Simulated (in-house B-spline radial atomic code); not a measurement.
Checks on a self-consistent run for Ac VII (Ac6+), [Ar] (3d3/2)3 (3d5/2)6 4s2 4p6 4d10 4f14 5s2 5p6 5d10 6s2 6p4. Level of theory: Dirac-Hartree-Fock, average of the jj configuration, Fermi nucleus of rms radius 5.66974 fm; calculated with a radial B-spline atomic code at the basis-set limit.

```json
{"orbital": "1s1/2", "q": "2", "ε (Eh)": "-3958.07026", "<1/r>": "115.578", "<r²>": "0.000287329", "small-component weight": "0.11786"}
{"orbital": "2s1/2", "q": "2", "ε (Eh)": "-742.07467", "<1/r>": "29.0442", "<r²>": "0.00424922", "small-component weight": "0.027642"}
{"orbital": "2p1/2", "q": "2", "ε (Eh)": "-713.89186", "<1/r>": "28.9558", "<r²>": "0.00295371", "small-component weight": "0.027732"}
{"orbital": "2p3/2", "q": "4", "ε (Eh)": "-594.44893", "<1/r>": "21.9291", "<r²>": "0.00411915", "small-component weight": "0.023765"}
{"orbital": "3s1/2", "q": "2", "ε (Eh)": "-191.52555", "<1/r>": "10.6508", "<r²>": "0.0272804", "small-component weight": "0.0095165"}
{"orbital": "3p1/2", "q": "2", "ε (Eh)": "-178.62964", "<1/r>": "10.5404", "<r²>": "0.0246349", "small-component weight": "0.009444"}
{"orbital": "3p3/2", "q": "4", "ε (Eh)": "-151.15810", "<1/r>": "8.70099", "<r²>": "0.0306794", "small-component weight": "0.008314"}
{"orbital": "3d3/2", "q": "3", "ε (Eh)": "-131.30525", "<1/r>": "8.55114", "<r²>": "0.0234543", "small-component weight": "0.00811"}
{"orbital": "3d5/2", "q": "6", "ε (Eh)": "-125.66469", "<1/r>": "8.20098", "<r²>": "0.0247288", "small-component weight": "0.007878"}
{"orbital": "4s1/2", "q": "2", "ε (Eh)": "-51.64072", "<1/r>": "4.56573", "<r²>": "0.126602", "small-component weight": "0.0034137"}
{"orbital": "4p1/2", "q": "2", "ε (Eh)": "-45.93010", "<1/r>": "4.45666", "<r²>": "0.126826", "small-component weight": "0.003316"}
{"orbital": "4p3/2", "q": "4", "ε (Eh)": "-38.64261", "<1/r>": "3.84081", "<r²>": "0.15338", "small-component weight": "0.0029063"}
{"orbital": "4d3/2", "q": "4", "ε (Eh)": "-29.43578", "<1/r>": "3.68425", "<r²>": "0.153457", "small-component weight": "0.0027425"}
{"orbital": "4d5/2", "q": "6", "ε (Eh)": "-28.12111", "<1/r>": "3.52434", "<r²>": "0.162043", "small-component weight": "0.0025886"}
{"orbital": "4f5/2", "q": "6", "ε (Eh)": "-15.96287", "<1/r>": "3.24497", "<r²>": "0.157793", "small-component weight": "0.0022399"}
{"orbital": "4f7/2", "q": "8", "ε (Eh)": "-15.68303", "<1/r>": "3.20305", "<r²>": "0.16129", "small-component weight": "0.0022072"}
{"orbital": "5s1/2", "q": "2", "ε (Eh)": "-13.66097", "<1/r>": "1.98712", "<r²>": "0.559481", "small-component weight": "0.0010356"}
{"orbital": "5p1/2", "q": "2", "ε (Eh)": "-11.38451", "<1/r>": "1.87863", "<r²>": "0.613043", "small-component weight": "0.00095016"}
{"orbital": "5p3/2", "q": "4", "ε (Eh)": "-9.71051", "<1/r>": "1.65958", "<r²>": "0.737996", "small-component weight": "0.00081729"}
{"orbital": "5d3/2", "q": "4", "ε (Eh)": "-6.22203", "<1/r>": "1.45259", "<r²>": "0.937177", "small-component weight": "0.00065379"}
{"orbital": "5d5/2", "q": "6", "ε (Eh)": "-5.97497", "<1/r>": "1.401", "<r²>": "0.989892", "small-component weight": "0.00061584"}
{"orbital": "6s1/2", "q": "2", "ε (Eh)": "-4.09411", "<1/r>": "0.875789", "<r²>": "2.53457", "small-component weight": "0.00027508"}
{"orbital": "6p1/2", "q": "1.3333", "ε (Eh)": "-3.37226", "<1/r>": "0.803081", "<r²>": "2.98222", "small-component weight": "0.00023889"}
{"orbital": "6p3/2", "q": "2.6667", "ε (Eh)": "-3.02627", "<1/r>": "0.722643", "<r²>": "3.54732", "small-component weight": "0.00020373"}
```

Electron-electron repulsion V_ee = 8904.3600 hartree.

What total energy follows from the eigenvalues?

The eigenvalues count the repulsion twice, so E = Σqε - V_ee = -16726.565 - 8904.360 = -25630.925 hartree; the run printed -25630.925.

Does the Dirac virial theorem hold?

For a point nucleus E = -2c²Σq·w, with w the small-component weight. Here Σq·w = 0.68194 and c = 137.0360, so the ratio E/(-2c²Σq·w) is 1.000736; the finite nucleus accounts for the departure from 1.

What diamagnetic shielding (Lamb formula) and susceptibility (Langevin formula) do the radii give?

σ = (α²/3)Σq<1/r> = 734.64/(3·137.036²) = 13040 ppm, and χ = -0.79199×10⁻⁶·Σq<r²> = -30.82×10⁻⁶ cm³/mol with Σq<r²> = 38.91 bohr². Both are non-relativistic formulas without the paramagnetism of open shells; for so heavy an element the full relativistic shielding is larger by tens of per cent and can be twice as large.

The run behind this took 1.6 s of wall time on one thread (processor not recorded).
